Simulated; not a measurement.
Og, configuration [Rn] 5f14 6d9 7s2 7p6 7d1 (a chosen configuration; the ground configuration is not known). All-electron calculation, scalar-relativistic Kohn-Sham, BLYP, spin-unpolarised, spherical densities, point nucleus. Program: a radial shooting solver on a logarithmic mesh with Libxc functionals.

Local quantities along the radius. ELF = 1/(1 + alpha^2) is the electron localisation function; alpha = (tau - tau_W)/tau_unif compares the Pauli kinetic energy density with that of the uniform gas. tau is taken from the large components.

```
   r/bohr * ELF (the largest magnitude, 1, reaches the edge; | marks zero)
 0.000862 |                                                      *
 0.001226 |                                                      *
 0.001729 |                                                      *
 0.002458 |                                                      *
 0.003496 |                                                     *
 0.004971 |                                                   *
 0.007068 |                                       *
  0.01005 |                    *
  0.01418 |                    *
  0.02016 |                                   *
  0.02866 |                                         *
  0.04075 |                          *
  0.05795 |                     *
   0.0824 |                                     *
   0.1162 |                         *
   0.1653 |                          *
    0.235 |                                    *
   0.3341 |               *
   0.4751 |                                  *
   0.6756 |                         *
   0.9606 |                           *
    1.355 |                         *
    1.927 |                          *
     2.74 |                                  *
    3.895 |           *
    5.539 |*
    7.876 |*
    11.11 |*
     15.8 *
    22.46 *
```

On this mesh the ELF has minima near r = 0.012, 0.049, 0.14, 0.33, 0.81, 1.6 bohr, which separate the shells, and maxima near 0.029 (0.75), 0.082 (0.69), 0.23 (0.67), 0.48 (0.64), 1.1 (0.53), 2.7 (0.63).

Self-consistent cycle (total energy in hartree, residual of the potential): 1: -54499.32402, 2e+01; 2: -54500.55299, 2e+01; 3: -54494.68983, 2e+00; 4: -54493.72306, 3e-01; 5: -54493.75598, 3e-02; 6: -54493.77264, 4e-03; 7: -54493.77375, 4e-04; 8: -54493.77391, 4e-05; 9: -54493.77391, 3e-05; 10: -54493.77391, 5e-07; 11: -54493.77391, 4e-07; 12: -54493.77391, 2e-07; 13: -54493.77391, 2e-08.

Run time: the run behind this took 0.3 s (wall time) on one thread of Arm Neoverse N1. The host was shared with other jobs, which can slow a run.
